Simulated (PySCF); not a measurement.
C3H14OSi3.
Z-matrix (Å and degrees, PBE0-D3(BJ)/def2-SVP geometry), rows numbered from 1:
```
C 
C   1  1.5220
C   2  1.5308  1  114.06
Si  3  1.8811  2  115.61  1    61.74
O   4  1.6628  3  110.02  2   167.67
Si  5  1.6555  4  149.39  3     0.46
Si  6  2.3511  5  111.17  4   -51.44
H   1  1.1022  2  112.01  3   -63.62
H   1  1.1021  2  111.24  3    56.36
H   1  1.1005  2  111.30  3   176.36
H   2  1.1042  1  109.33  3   122.60
H   2  1.1033  1  109.20  3  -122.42
H   3  1.1043  2  109.86  1  -177.09
H   3  1.1056  2  110.33  1   -60.90
H   4  1.4933  3  111.88  2   -72.66
H   4  1.4955  3  109.93  2    48.31
H   6  1.4936  5  108.47  4  -171.21
H   6  1.4979  5  110.51  4    70.51
H   7  1.4968  6  111.51  5    66.05
H   7  1.4963  6  110.10  5   -54.15
H   7  1.4972  6  109.72  5  -173.86
```

Linear response at B3LYP/def2-SVPD (PySCF, frozen core in the response, non-relativistic).

Static isotropic polarisability: 124.73 au (18.48 Å³), principal values 108.2, 125.6, 140.4 au.

Q: What is the polarisability at 1064 nm and at the sodium D line?

A: 125.97 au at 1064 nm (+1.0 %), 128.91 au at 589.3 nm (+3.3 %). The rise at 589.3 nm is 3.36 times that at 1064 nm; a pure ω² law gives 3.26. The lowest singlet lies at 205 nm, shorter than both wavelengths.

Q: What is the isotropic C6 coefficient between two such molecules, C6 = (3/π)∫α(iω)² dω?

A: 5610 au (Eh·bohr⁶) by a ten-point quadrature over imaginary frequencies, which is 3350 eV·Å⁶ or 323 J·nm⁶/mol.

Q: Which effective excitation energy ω̄ makes London's formula C6 = (3/4)α²ω̄ exact here?

A: ω̄ = 4·C6/(3α²) = 0.481 Eh = 13.1 eV. A one-pole form α(ω) = α/(1 − ω²/ω̄²) fitted to the 1064 nm value gives 11.7 eV. London's choice of the ionisation energy (9.33 eV, ΔSCF at the same level) gives C6 = 4000 au, 29 % too low.

Q: What n − 1 at the D line would an ideal gas of it have at 273.15 K and 1 atm (2.6868 × 10¹⁹ cm⁻³), by n − 1 = 2π·N·α′?

A: 32.25 × 10⁻⁴, a formal value whether or not that pressure can be reached.

Q: How many electrons N does the Slater–Kirkwood formula C6 = (3/4)·√N·α^(3/2) need to give this C6?

A: N = (4·C6/3)²/α³ = 28.8; the species has 82 electrons in all.

Q: What molar refraction at the D line follows from R = (4π/3)·N_A·α′, with α′ the polarisability volume?

A: α′ = 19.10 Å³ gives R = 48.19 cm³/mol, for isolated, non-vibrating species.

Q: What three-body coefficient follows from the one-pole estimate C9 = (3/4)·α·C6?

A: 525000 au. This is an estimate from the two numbers above, not a computed integral.

Q: The lowest 10 singlets have (eV, f): 6.04, 0.012; 6.55, 0.001; 6.85, 0.010; 6.95, 0.021; 7.09, 0.019; 7.13, 0.097; 7.26, 0.166; 7.34, 0.011; 7.48, 0.006; 7.54, 0.007. What share of the static polarisability do they carry in the sum over states α = Σ f/ω²?

A: 5.06 au, 4.1 % of α; the largest term, 2.34 au, is that of the state at 7.26 eV. Their oscillator strengths add up to 0.35. Higher states carry the rest.

One conformer stands for the species.

Timing: the TDDFT B3LYP/def2-SVPD run behind this (21 atoms in its input) took 6.6 min on one thread of Arm Neoverse V1, with a peak memory of 1.1 GiB. The host was shared with other jobs.
